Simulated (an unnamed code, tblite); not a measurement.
Forces on fac-Cr(CNMe)3(CO)3 (C₉H₉CrN₃O₃) at its r2SCAN-D4/def2-SVP geometry. Charge 0, multiplicity 1.

The xTB rows come from tblite. Single mean-field runs in def2-TZVP are fitted with def2-universal-jkfit. The restricted singlet is unstable towards broken spin symmetry in Hartree–Fock (as tested in another run); at PBE-D4/def2-TZVP this wasn't settled. Another isomer (singlet) lies 1.13 eV lower at PBE0-D4/def2-TZVP; other spin states weren't run for this one.

GFN1-xTB (tblite), largest force 1.42 eV/Å:

```xyz
25
positions Å, forces eV/Å
C     0.873    0.929    0.944    0.926    0.795   -0.064
C     2.823    2.626    0.925    0.554    0.486    0.010
C    -2.012   -1.539    1.183   -0.474   -0.406    0.043
C     0.346   -1.551   -0.096    0.591   -0.787   -0.727
C     1.566   -3.304   -1.552    0.344   -0.510   -0.404
C    -1.500    0.860    2.196   -0.304    0.394    0.378
C    -1.436    0.501   -0.463   -0.546    0.523   -0.960
C    -2.692    1.609   -2.433   -0.369    0.316   -0.552
C     0.225   -1.123    2.549    0.271   -0.269    0.499
Cr   -0.597   -0.328    1.076   -0.292   -0.160    0.527
N     1.769    1.699    0.885   -1.080   -0.921    0.107
N     0.917   -2.315   -0.796   -0.694    0.890    0.864
N    -1.966    1.008   -1.391    0.604   -0.607    1.130
O    -2.891   -2.291    1.250    0.850    0.728   -0.064
O    -2.062    1.596    2.892    0.542   -0.713   -0.672
O     0.736   -1.617    3.465   -0.496    0.479   -0.887
H     3.634    2.263    1.577   -0.268   -0.001   -0.147
H     2.472    3.595    1.317   -0.014   -0.293   -0.092
H     3.237    2.791   -0.083   -0.179   -0.113    0.220
H     0.841   -4.049   -1.921    0.103    0.250    0.145
H     2.319   -3.829   -0.940   -0.222    0.203   -0.071
H     2.077   -2.860   -2.422   -0.168   -0.018    0.257
H    -3.185    2.531   -2.081    0.175   -0.257    0.011
H    -3.469    0.924   -2.810    0.234    0.098    0.172
H    -2.026    1.872   -3.272   -0.090   -0.108    0.275
```

GFN2-xTB (tblite), largest force 1.06 eV/Å:

```
C 0.802 0.696 -0.015
C 0.101 0.093 0.023
C -0.124 -0.104 0.028
C 0.504 -0.715 -0.606
C 0.058 -0.110 -0.060
C -0.082 0.090 0.105
C -0.510 0.454 -0.814
C -0.085 0.059 -0.090
C 0.056 -0.071 0.137
Cr 0.058 0.031 -0.102
N -0.459 -0.384 0.085
N -0.303 0.346 0.392
N 0.219 -0.255 0.497
O 0.237 0.208 0.008
O 0.145 -0.219 -0.171
O -0.162 0.134 -0.236
H -0.285 0.010 -0.159
H -0.004 -0.313 -0.097
H -0.206 -0.134 0.232
H 0.119 0.263 0.154
H -0.238 0.210 -0.085
H -0.188 -0.002 0.283
H 0.182 -0.277 0.002
H 0.248 0.114 0.181
H -0.083 -0.124 0.307
```

PBE-D4/def2-TZVP (unnamed code), largest force 0.44 eV/Å:

```
C 0.087 0.079 0.013
C 0.162 0.144 0.009
C 0.215 0.186 -0.005
C 0.053 -0.092 -0.057
C 0.100 -0.153 -0.114
C 0.135 -0.189 -0.166
C -0.070 0.051 -0.081
C -0.112 0.094 -0.158
C -0.133 0.119 -0.218
Cr 0.101 0.055 -0.181
N -0.131 -0.117 -0.011
N -0.079 0.128 0.089
N 0.093 -0.073 0.123
O -0.330 -0.282 0.024
O -0.211 0.278 0.261
O 0.191 -0.184 0.341
H -0.045 0.003 -0.027
H 0.002 -0.052 -0.017
H -0.032 -0.020 0.041
H 0.022 0.043 0.024
H -0.039 0.035 -0.017
H -0.032 -0.005 0.048
H 0.032 -0.048 -0.003
H 0.041 0.020 0.028
H -0.020 -0.020 0.053
```

Wall time with 25 atoms in the input: PBE-D4/def2-TZVP single point in the unnamed code, 7.5 s on one NVIDIA H100 GPU, with 2 threads of AMD EPYC 7R13. The hosts and some GPUs were shared, so the times are rough. The unnamed code was a development build.
